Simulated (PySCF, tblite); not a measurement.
Isomers of C5H10ClOSi (doublet state). Method: GFN2-xTB as coded in tblite; computed harmonic values from a numerical Hessian at the method's own geometry, unscaled. Errors from tens to a few hundred cm⁻¹ against measured bands are possible. Modes of hydrogen on silicon can be 10 to 20 % off. One conformer each. Open shells enter through the occupations alone, without spin polarisation, and single modes of such species can be off by tens of per cent.

Electronic energies: B3LYP/pcH-1 single points on the GFN2-xTB geometries (PySCF, gas phase).

| SMILES | electronic energy, lowest = 0 (kJ/mol) |
| --- | --- |
| C=[C][C@@H](Cl)[C@@H](C)O[SiH3] | 63.8 |
| [CH2][C@@H](O[SiH3])[C@H](Cl)C=C | 52.2 |
| [CH2][C@@H]1[C@@H](O)[C@@]1(Cl)C[SiH3] | 140.3 |
| C=C[C@@H](Cl)[C@@H](C)O[SiH2] | 0.0 |

**Question.** How do GFN2-xTB zero-point energies change the relative energies?

**Answer.** 
```json
{"SMILES": "C=C[C@@H](Cl)[C@@H](C)O[SiH2]", "ZPE (kJ/mol)": "354.1", "of it from modes above 1550 cm⁻¹": "182.8", "electronic (kJ/mol)": "0.0", "with ZPE, lowest = 0 (kJ/mol)": "0.0", "lowest mode (cm⁻¹)": "38", "rings": "0"}
{"SMILES": "[CH2][C@@H](O[SiH3])[C@H](Cl)C=C", "ZPE (kJ/mol)": "336.3", "of it from modes above 1550 cm⁻¹": "178.9", "electronic (kJ/mol)": "52.2", "with ZPE, lowest = 0 (kJ/mol)": "34.4", "lowest mode (cm⁻¹)": "42", "rings": "0"}
{"SMILES": "C=[C][C@@H](Cl)[C@@H](C)O[SiH3]", "ZPE (kJ/mol)": "337.5", "of it from modes above 1550 cm⁻¹": "177.6", "electronic (kJ/mol)": "63.8", "with ZPE, lowest = 0 (kJ/mol)": "47.2", "lowest mode (cm⁻¹)": "28", "rings": "0"}
{"SMILES": "[CH2][C@@H]1[C@@H](O)[C@@]1(Cl)C[SiH3]", "ZPE (kJ/mol)": "338.1", "of it from modes above 1550 cm⁻¹": "171.6", "electronic (kJ/mol)": "140.3", "with ZPE, lowest = 0 (kJ/mol)": "124.3", "lowest mode (cm⁻¹)": "39", "rings": "1"}
```

The zero-point energies span 17.8 kJ/mol, from `[CH2][C@@H](O[SiH3])[C@H](Cl)C=C` to `C=C[C@@H](Cl)[C@@H](C)O[SiH2]`. The order is unchanged.

**Question.** And how do the electronic energies of GFN2-xTB itself compare?

**Answer.** `C=C[C@@H](Cl)[C@@H](C)O[SiH2]` 0.0; `[CH2][C@@H](O[SiH3])[C@H](Cl)C=C` 60.8; `C=[C][C@@H](Cl)[C@@H](C)O[SiH3]` 47.8; `[CH2][C@@H]1[C@@H](O)[C@@]1(Cl)C[SiH3]` 166.5 kJ/mol, lowest = 0. Against the energies above, taken from the same isomer `C=C[C@@H](Cl)[C@@H](C)O[SiH2]`, the largest difference is 26.2 kJ/mol.

**Question.** What do entropy and thermal enthalpy add at 298.15 K and 1 bar (rigid rotor, harmonic oscillator, one conformer each)?

**Answer.** 
| SMILES | point group | symmetry number | S (J/(mol K)) | H − H(0) (kJ/mol) | ZPE + H − H(0) − TS (kJ/mol) |
| --- | --- | --- | --- | --- | --- |
| C=C[C@@H](Cl)[C@@H](C)O[SiH2] | C1 | 1 | 439.0 | 31.12 | 254.3 |
| [CH2][C@@H](O[SiH3])[C@H](Cl)C=C | C1 | 1 | 453.3 | 32.81 | 234.0 |
| C=[C][C@@H](Cl)[C@@H](C)O[SiH3] | C1 | 1 | 462.9 | 33.68 | 233.2 |
| [CH2][C@@H]1[C@@H](O)[C@@]1(Cl)C[SiH3] | C1 | 1 | 433.6 | 31.58 | 240.4 |

S holds R ln(2S + 1) for the spin.

Wall-clock times with 18 atoms in the input: PySCF (4 runs), 1.8 to 2.2 min each. They ran on one thread of Arm Neoverse V1 or Arm Neoverse V2. The times give a sense of scale. The hosts were shared with other jobs, which can slow a run.
